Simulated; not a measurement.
The cluster GaC₆⁺, relaxed as a singlet with RKS r2SCAN-D4/def2-SVP, starting from the GFN1-xTB geometry. Force threshold 0.02 eV/Å.

The restricted singlet is unstable towards broken spin symmetry at other levels; at r2SCAN-D4/def2-SVP this wasn't settled. Another isomer (singlet) lies 0.75 eV lower at PBE0-D4/def2-TZVP; other spin states weren't run for this one.

Start:

Cartesian coordinates in Å:
```
Ga 0.0689 -1.3864 3.9661
C 0.2215 1.3283 -3.5449
C 0.2392 0.5188 -1.1990
C 0.5408 1.0442 -2.3767
C -0.7940 -1.0453 2.1117
C -0.2536 -0.4861 1.1212
C -0.0229 0.0264 -0.0784
```

```tsv
step	energy (eV)	largest force component (eV/Å)	SCF passes
1	-58566.9221	3.560	33
2	-58567.1478	1.285	37
3	-58567.1851	0.287	34
4 (rejected)	-58567.1740	0.683	49
5	-58567.2136	0.108	35
6	-58567.2150	0.130	36
7	-58567.2154	0.163	41
8	-58567.2189	0.040	32
9	-58567.2191	0.038	35
10 (rejected)	-58567.2162	0.058	41
11	-58567.2197	0.011	36
```

Force components are those of the run's own axes.

End:

```xyz
7

Ga    0.047   -1.415    4.057
C     0.428    1.452   -3.650
C     0.150    0.496   -1.238
C     0.381    0.998   -2.409
C    -0.678   -1.038    2.201
C    -0.270   -0.498    1.115
C    -0.059    0.004   -0.075
```

By distances, no bond broke or formed. The bond that changes most is C2–C4, from 1.24 to 1.32 Å (atoms count from 1).

No frequencies were taken in this run, so the end may be a saddle point.

It took 30 s on 4 threads of Arm Neoverse N1 on a shared host.
